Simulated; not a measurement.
The numbers below are computed, except where a source is named.
Task: All-electron atom: Fm+ in [Xe] 4f14 5d10 5f12 6p6 7s1 6f2 (not the ground configuration). Level of theory: scalar-relativistic Kohn-Sham, PBEsol, spin-polarised, spherical densities, point nucleus; open shells are filled with parallel spins first (spin-orbit coupling, left out, can overturn this in heavy ions) (a radial shooting solver on a logarithmic mesh with Libxc functionals). Some entries of the table are withheld. Estimate them.

orbital  occ.  eigenvalue (eV)  <1/r> (bohr^-1)
1s up       1        -142976.3            145.0
1s down     1        -142976.3            145.0
2s up       1        -27646.89            34.16
2s down     1        -27646.87            34.16
2p up       3        -22167.14            26.91
2p down     3        -22167.12            26.91
3s up       1        -7178.235            12.45
3s down     1        -7177.933            12.45
3p up       3        -5688.042            10.45
3p down     3        -5687.721            10.45
3d up       5        -4571.678            9.592
3d down     5        -4571.419            9.592
4s up       1        -1932.017            5.454
4s down     1        -1931.807            5.453
4p up       3        -1447.767            4.665
4p down     3        -1447.583            4.665
4d up       5        -1022.571            4.207
4d down     5        -1022.366            4.207
4f up       7        -592.3974            3.869
4f down     7        -592.0934            3.869
5s up       1        -463.6021            2.523
5s down     1        -462.7073            2.525
5p up       3        -308.5228            2.135
5p down     3        -307.3993            2.137
5d up       5        -163.0445            1.794
5d down     5        -161.7512            1.795
6p up       3         -48.1171           0.8479
6p down     3         -47.1008           0.8469
5f up       7         -30.6060              (1)
5f down     5         -29.2903              (2)
7s up       1         -17.8090           0.4324
7s down     0         -16.3843           0.4369
6f up       2          -3.3670           0.1998

Result: 
(1) 5f up <1/r> (bohr^-1): 1.260
(2) 5f down <1/r> (bohr^-1): 1.258

The calculation behind this took 0.52 s of wall time on one thread of Arm Neoverse N1. The host was shared with other jobs, which can slow a run.
